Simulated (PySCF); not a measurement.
CH6AlO4Si (SMILES [CH3][Al+][O][Si](O)(O)O), charge +1, singlet, geometry from GFN2-xTB (such geometries of metal compounds can be far from the true shape); CCSD/STO-3G run with PySCF.

A correct input:

Here is a job for PySCF.
```python
from pyscf import gto, scf, cc

mol = gto.M(
    atom='''
Al   -1.47581541    1.10659658    0.80925124
C    -2.91231060    2.18371006    1.59694156
H    -3.31907799    1.66505913    2.47216402
H    -3.70659780    2.32977006    0.85650440
H    -2.51289459    3.15738599    1.90172817
O    -0.29509848    0.22127088    0.16181483
Si    0.98467813   -0.73833181   -0.53994015
O     0.88768608   -2.14034783    0.22000809
O     2.31536408    0.08657114   -0.22152568
O     0.61665738   -0.81031815   -2.09298762
H     0.39274116   -2.88759398   -0.10920994
H     2.86417243   -0.06934967    0.54413083
H     0.95875446   -0.20405048   -2.74654778
''',
    basis='sto-3g',
    charge=1,
    verbose=4,
)

mf = scf.RHF(mol)
mf.kernel()

mycc = cc.CCSD(mf)
mycc.kernel()
print('E(CCSD) = %.10f' % mycc.e_tot)
```

It converges to -861.20680 Eh.

Edit:
```diff
     charge=1,
+    spin=1,
 )
```

Task: Predict the outcome of the edited job.

Result: spin was given the multiplicity 2S+1, but PySCF reads 2S. The program stops before any SCF cycle: `RuntimeError: Electron number 70 and spin 1 are not consistent`.

Edit:
```diff
 mf = scf.RHF(mol)
+mf.max_cycle = 2
 mf.kernel()
```

Task: What does the program do after this edit?

Result: The correlated step ran on an unconverged SCF. The run doesn't converge: `SCF not converged.`.

Edit:
```diff
 mf = scf.RHF(mol)
-mf.kernel()
```

Task: Predict the outcome of the edited job.

Result: The SCF wasn't run ahead of the correlated step. The program accepts it and gives the same energy as the correct input, -861.20680 Eh, so here the slip does no harm.

Edit:
```diff
-H     0.95875446   -0.20405048   -2.74654778
+H     0.77060107   -0.53749770   -2.38708969
 ''',
```

Task: What happens when this is run?

Result: Atom 13 was placed far too close to atom 10. The run ends without an error, but with the wrong result: -859.63013 Eh against -861.20680 Eh for the correct input (989.4 kcal/mol). Signs: nuclear repulsion 454.09 Eh in place of 447.40 Eh.
